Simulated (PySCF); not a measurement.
Cost of property runs on `[H]/N=[CH]\[GaH2-][NH3+]`, CH$_{7}$GaN$_{2}$

Geometry (Å), atoms numbered from 1 in this order:
```xyz
11

N     2.371   -0.712   -0.012
C     1.516    0.058    0.544
Ga   -0.027    0.942   -0.385
N    -1.545   -0.481    0.164
H     2.175   -0.781   -1.020
H     1.671    0.194    1.637
H    -0.019    0.697   -1.952
H    -0.695    2.237    0.228
H    -1.663   -0.521    1.177
H    -2.448   -0.240   -0.243
H    -1.298   -1.419   -0.154
```

Runs (PySCF with density-fitted X2C routines, SCF included, shared hosts):
```csv
run,property,level,basis functions,hardware
1,NMR shieldings,"PBE0/pcJ-1 (dyall-v2z on Ga), spin–orbit X2C",234,"1 thread of an Arm Neoverse V2, shared host"
2,NMR shieldings,"PBE0/pcJ-1 (dyall-v2z on Ga), non-relativistic",234,"1 thread of an Arm Neoverse V2, shared host"
3,NMR shieldings,"PBE0/pcJ-1 (dyall-v2z on Ga), scalar X2C",234,"1 thread of an Arm Neoverse V2, shared host"
4,spin–spin couplings from atom 3,"PBE0/pcJ-1 (dyall-v2z on Ga), spin–orbit X2C",234,"1 thread of an Arm Neoverse V2, shared host"
5,spin–spin couplings from atom 3,"PBE0/pcJ-1 (dyall-v2z on Ga), non-relativistic",234,"1 thread of an Arm Neoverse V2, shared host"
6,core binding energies (1 hole),"PBE0/pcJ-1 (dyall-v2z on Ga), spin–orbit X2C",234,"1 thread of an Arm Neoverse V2, shared host"
```

Roughly how long does each take and how much memory does it need?

Results:


| run | wall time | peak memory (GiB) | scalar SCF cycles | cycles in spinor form |
| --- | --- | --- | --- | --- |
| 1 | 100 s | 1.3 | 11 | 6 |
| 2 | 34 s | 1.2 | 12 | 0 |
| 3 | 38 s | 1.2 | 11 | 0 |
| 4 | 91 s | 1.1 | 11 | 6 |
| 5 | 69 s | 0.96 | 12 | 2 |
| 6 | 66 s | 1.2 | 11 | 16 |

Times from shared hosts are rough. Couplings, EPR and core holes use the spinor form of the SCF at every level.
